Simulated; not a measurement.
Cartesian coordinates in Å:
```
O 1.236 1.733 1.155
C 0.261 1.131 0.331
C 0.330 -0.388 0.342
Si -1.014 -1.237 -0.634
Cl -0.866 -0.713 -2.623
H 2.103 1.521 0.802
H 0.333 1.503 -0.699
H -0.702 1.466 0.726
H 0.266 -0.750 1.375
H 1.294 -0.729 -0.055
H -2.363 -0.826 -0.172
H -0.879 -2.711 -0.550
```

The species carries charge 0 and has multiplicity 1.

Problem. List the PBE0/def2-TZVPP orbital energies in eV. (An estimate is asked.)

Solution. The calculation gave: Occupied: -2767.31, -1803.50, -522.73, -279.68, -278.34, -259.17, -197.44, -197.32, -197.31, -145.75, -100.46, -100.38, -100.37, -28.82, -23.12, -21.34, -17.92, -14.88, -14.55, -13.13, -12.12, -11.50, -10.71, -10.63, -10.15, -9.52, -9.00, -8.85, -7.98. Lowest empty: 0.28, 0.77, 1.15, 1.63, 1.75, 2.26, 2.31, 2.71.
